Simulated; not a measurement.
Consider the formal loss of a carbene: `CO[SiH2]CCl` → `CO[SiH2]Cl` + `[CH2]` (triplet).

Program: an electronic-structure code. Geometries: PBE0-D4/def2-TZVP. ΔE: electronic, gas phase. CCSD(T)/CBS adds triple-zeta CCSD(T) − MP2 to the extrapolated MP2 energy (def2 sets, frozen cores). This one scheme is used for every species. DFT in def2-TZVPP. Triplets are unrestricted, without spin–orbit coupling. One conformer a species, not always the lowest.

| level | ΔE (kJ/mol) |
| --- | --- |
| r2SCAN0-D4 | 265.7 |
| PBE-QIDH | 288.1 |
| HF/def2-SVP | 144.6 |
| MP2/def2-SVP | 277.9 |

(1) What does CCSD(T)/CBS give? (An estimate is asked.)

(2) What do rigid-rotor, harmonic-oscillator terms from PBE0-D4/def2-TZVP frequencies (298.15 K, 1 bar) make of the CCSD(T)/CBS value? (Best estimate.)

Largest T1 diagnostic among the species: 0.011.

Results:

(1) The program gave: +295.9 kJ/mol. The listed levels differ from it by -30.2, -7.8, -151.3, -18.0 kJ/mol.

(2) The calculation gave: ΔZPE = -24.5 kJ/mol, ΔH = +277.2 kJ/mol, ΔS = 159 J/(mol·K), ΔG = +229.7 kJ/mol. Open shells count their whole term as degenerate.

The D4 term adds +12.1 kJ/mol with B3LYP and +6.6 kJ/mol with PBE0; it sums over pairs of atoms, weighted by their polarisabilities, and B3LYP, whose exchange is more repulsive, gets the larger term. From PBE to PBE0 (25 % exact exchange), in def2-TZVPP and without D4, ΔE moves by −12.0 kJ/mol. At CCSD(T), def2-SVP lies −22.0 kJ/mol from the extrapolated value and def2-TZVPP −10.7 kJ/mol.

CCSD(T)/CBS has its own doubt, a few kJ/mol and more with outer-core shells, so smaller differences from it don't rank the levels.

B3LYP here is the variant with VWN-RPA as its local correlation; programs differ in this.

Wall times of runs on species here (3 to 12 atoms): CCSD(T)/def2-SVP single point (3 runs), 0.46 to 5.5 s each; r2SCAN0-D4/def2-TZVPP single point (3 runs), 0.81 to 5.5 s each; PBE0-D4/def2-TZVP relaxation (3 runs), 2.4 to 55 s each; PBE0-D4/def2-TZVP vibrational analysis (3 runs), 1.9 s to 2.7 min each. They ran on 2 to 4 threads of AMD EPYC 7R13 or Arm Neoverse V2 (where recorded). Some hosts were shared with other jobs. The program was a development build.
